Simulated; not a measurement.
Basis sets compared for MoO2(OtBu)2 (C8H18MoO4). The state is a singlet with charge 0. Geometry PBE-D4/def2-SVP. The program on 4 threads of Arm Neoverse V1 on a shared host; times are rough, and most runs start from earlier orbitals.

```
atom   x (Å)   y (Å)   z (Å)
 Mo1   0.156   0.776  -0.213
  O2  -0.346   1.797  -1.487
  O3   1.192   1.711   0.771
  O4   1.062  -0.713  -0.880
  C5   2.340  -1.046  -1.478
  C6   3.434  -0.801  -0.434
  C7   2.245  -2.528  -1.857
  C8   2.535  -0.164  -2.717
  H9   4.432  -1.043  -0.852
 H10   3.439   0.260  -0.113
 H11   3.268  -1.434   0.460
 H12   2.045  -3.144  -0.958
 H13   3.194  -2.872  -2.315
 H14   1.424  -2.690  -2.583
 H15   2.579   0.908  -2.435
 H16   1.696  -0.301  -3.428
 H17   3.480  -0.423  -3.234
 O18  -1.318   0.183   0.763
 C19  -2.441   0.716   1.507
 C20  -3.283   1.576   0.557
 C21  -3.225  -0.504   2.002
 C22  -1.891   1.540   2.676
 H23  -4.167   1.985   1.085
 H24  -2.690   2.426   0.163
 H25  -3.636   0.974  -0.303
 H26  -3.575  -1.113   1.144
 H27  -4.108  -0.184   2.590
 H28  -2.585  -1.140   2.644
 H29  -1.282   2.390   2.309
 H30  -1.251   0.913   3.328
 H31  -2.721   1.948   3.288
```

In the def2 sets Mo takes a core potential; there is no spin–orbit coupling.

Binding counts from free atoms (Mo septet, O triplet, C triplet, H doublet) in the same basis, without a counterpoise term.

```json
{"level": "PBE-D4/def2-SVP", "functions": "289", "energy (Eh)": "-683.8537", "HOMO (eV)": "-6.72", "LUMO (eV)": "-2.51", "binding per atom (eV)": "4.48", "wall time": "7.5 s"}
{"level": "PBE0-D4/def2-SVP", "functions": "289", "energy (Eh)": "-683.8207", "HOMO (eV)": "-8.36", "LUMO (eV)": "-1.91", "binding per atom (eV)": "4.34", "wall time": "16 s"}
```

Problem. Estimate the rows for PBE-D4/def2-TZVP, PBE0-D4/def2-TZVP (with forces).

Solution. 
| level | functions | energy (Eh) | HOMO (eV) | LUMO (eV) | binding per atom (eV) | wall time |
| --- | --- | --- | --- | --- | --- | --- |
| PBE-D4/def2-TZVP | 520 | -684.5676 | -6.80 | -2.60 | 4.43 | 16 s |
| PBE0-D4/def2-TZVP (with forces) | 520 | -684.5282 | -8.37 | -1.93 | 4.29 | 62 s |
